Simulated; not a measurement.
Task: Coulomb parameter of the 3d shell of the zinc ion Zn+ in the model configuration [Ar] 3d8.5 4s1 4p1.5, as a second difference U = [E(n + 0.5) + E(n - 0.5) - 2 E(n)] / (0.5)^2 with all orbitals relaxed. "Bare": the charge of the atom changes with n. "Screened": the 4p shell takes up the change at fixed total charge, which measures U(3d,3d) + U(4p,4p) - 2 U(3d,4p). All-electron calculation, scalar-relativistic Kohn-Sham, LDA (Slater exchange, Perdew-Wang correlation), spin-unpolarised, spherical densities, finite nucleus; Fermi nuclear charge, rms radius 3.9283 fm. Program: a radial shooting solver on a logarithmic mesh with Libxc functionals. Estimate both.

Result: U(bare) = 18.340 eV, U(screened by 4p) = 7.142 eV, against the Slater integral F0(3d,3d) = 30.992 eV with frozen orbitals.

Time and hardware: 5 timed runs behind this took 0.09 to 0.1 s of wall time each (median 0.1 s), on one thread (processor not recorded).
